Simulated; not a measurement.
Species: the thulium ion Tm2+. Configuration: [Xe] 4f11 5f2 (not the ground configuration).

Calculated with a radial shooting solver on a logarithmic mesh with Libxc functionals: scalar-relativistic Kohn-Sham, HCTH/407, spin-polarised, spherical densities, point nucleus; open shells are filled with parallel spins first (spin-orbit coupling, left out, can overturn this in heavy ions).

Energy parts (eV):
part                      energy
total                 -369343.53
kinetic                401464.76
electron-nucleus      -905060.99
Hartree                142197.21
exchange-correlation    -7944.50

Orbitals (lengths in bohr, moments of r in powers of bohr; <r^-3> diverges for s and p1/2):
orbital  occ.  eigenvalue (eV)  <r^-3>      <r>       <r^4>      <r^2>
1s up       1        -59318.48       -  0.02002   8.084e-07  0.0005487
1s down     1        -59318.48       -  0.02002   8.084e-07  0.0005487
2s up       1        -10053.63       -  0.08488   0.0001249   0.008516
2s down     1        -10053.56       -  0.08488   0.0001248   0.008516
2p up       3        -8885.131   15130  0.07541  0.00009535   0.006944
2p down     3        -8885.081   15130  0.07541  0.00009534   0.006943
3s up       1        -2296.782       -   0.2210    0.004692    0.05581
3s down     1        -2295.098       -   0.2209    0.004684    0.05576
3p up       3        -1942.832    3282   0.2203    0.004966    0.05624
3p down     3        -1941.145    3286   0.2202    0.004955    0.05618
3d up       5        -1505.823   434.0   0.1998    0.003878    0.04681
3d down     5        -1504.532   434.5   0.1996    0.003865    0.04674
4s up       1        -489.4900       -   0.4965      0.1125     0.2783
4s down     1        -486.1760       -   0.4967      0.1126     0.2784
4p up       3        -372.7494   749.7   0.5263      0.1482     0.3151
4p down     3        -369.4949   748.3   0.5265      0.1486     0.3153
4d up       5        -217.6477   83.96   0.5664      0.2242     0.3720
4d down     5        -214.4354   83.70   0.5671      0.2259     0.3729
5s up       1         -90.0393       -    1.175       3.484      1.548
5s down     1         -88.5504       -    1.184       3.611      1.572
5p up       3         -60.8496   111.3    1.349       6.281      2.050
5p down     3         -59.8336   107.5    1.366       6.644      2.104
4f up       7         -46.6065   13.06   0.7017      0.9225     0.6221
4f down     4         -43.6202   12.84   0.7128       1.027     0.6470
5f up       2          -7.8812  0.1293    4.760       938.3      25.22

The highest occupied level is 5f up at -7.881 eV. Spin moment in Bohr magnetons: 5. The density falls to 0.001 e/bohr^3 at r = 5.58 bohr. Summed over all electrons, <r^2> = 80.11 bohr^2, which gives a Langevin (diamagnetic) susceptibility term of -63.4 x 10^-6 cm^3/mol.

Run on one thread of a shared host, so times are rough (Arm Neoverse V2): 0.68 s of CPU time, 0.68 s wall, 38 iterations on 2587 mesh points.

Empty levels of this run are not shown, since the potential may be unsettled where no density lies.
